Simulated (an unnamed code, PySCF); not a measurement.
C₂H₈ClNOSi, singlet, at a GFN2-xTB geometry, with bond 10-5 at 1.4 times its length. Base run: CASSCF(6,4)/STO-3G run with PySCF.

Here is a job for PySCF.
```python
from pyscf import gto, scf, mcscf
import numpy

mol = gto.Mole()
mol.atom = '''
    Si    0.87631423   -0.42455561    0.03058132
    N     1.41747602   -0.49392247    1.65365929
    Cl    1.23170912    1.43631587   -0.66289810
    O    -0.70283168   -0.70932225    0.19232480
    C    -1.76089591   -0.46150105   -0.69494924
    C    -3.05717309   -0.32857767    0.08870961
    H     1.48327713   -1.34374716   -0.93149176
    H     2.38732913   -0.32871458    1.85843551
    H     1.03685384   -1.20116160    2.25872379
    H    -1.48694796    0.82271892   -1.48927490
    H    -1.82735289   -1.29545184   -1.40465594
    H    -3.24754260   -1.23996776    0.64941666
    H    -2.98172415    0.49968603    0.78818502
    H    -3.88434054   -0.14752571   -0.59193472
'''
mol.basis = 'sto-3g'
mol.verbose = 3
mol.build()

mf = scf.RHF(mol)
mf.kernel()
mc = mcscf.CASSCF(mf, 4, 6)
mc.fix_spin_(ss=0.0)
mc.kernel()
occ = numpy.linalg.eigvalsh(mc.fcisolver.make_rdm1(mc.ci, mc.ncas, mc.nelecas))[::-1]
ss = mc.fcisolver.spin_square(mc.ci, mc.ncas, mc.nelecas)[0]
print('natural occupations', occ.round(4), ' <S^2>', round(ss, 4))
```

Programs used: unnamed code, PySCF; a row that names a program was run with it.

Variants of this job, named by their change:

```
change                                                ΔE vs base (kcal/mol)                           natural occupations  <S^2> of the state
----------------------------------------------------  ---------------------  --------------------------------------------  ------------------
base                                                                  0.000                           2.00 2.00 1.91 0.09                0.00
start = MP2 natural orbitals                                         -0.001                           2.00 2.00 1.91 0.09                0.00
orbitals = fixed (CASCI); correction = SC-NEVPT2                          ?                                             ?                0.00
code = unnamed; correction = SC-NEVPT2, all electrons                 -131.9                                             -                   -
state_average = 2 states                                                  ?                                             -                   -
code = unnamed                                                         0.012                                             -                   -
active space = 6 electrons, 6 orbitals                                    ?                                             ?                0.00
active space = 2 electrons, 3 orbitals                                0.286                                1.91 0.09 0.00                0.00
active space = 10 electrons, 9 orbitals                              -37.94  2.00 1.98 1.98 1.97 1.91 0.09 0.03 0.02 0.02                0.00
correction = SC-NEVPT2                                               -131.4                           2.00 2.00 1.91 0.09                0.00
conv_tol = 1e-5                                                       0.042                           2.00 2.00 1.91 0.09                0.00
```

**Question.** Some entries are withheld; supply them.

**Answer.** 
- orbitals = fixed (CASCI); correction = SC-NEVPT2, ΔE vs base (kcal/mol): -126.8
- orbitals = fixed (CASCI); correction = SC-NEVPT2, natural occupations: 2.00 2.00 1.99 0.01
- state_average = 2 states, ΔE vs base (kcal/mol): 15.50
- active space = 6 electrons, 6 orbitals, ΔE vs base (kcal/mol): -17.21
- active space = 6 electrons, 6 orbitals, natural occupations: 1.99 1.98 1.91 0.09 0.03 0.01

Active orbitals are taken around the Fermi level unless the row says otherwise; CASSCF can end in different local minima, and two programs can end on different orbitals. State-averaged rows give the lowest state.

The unnamed code warned in this series: the state or the total is in doubt.
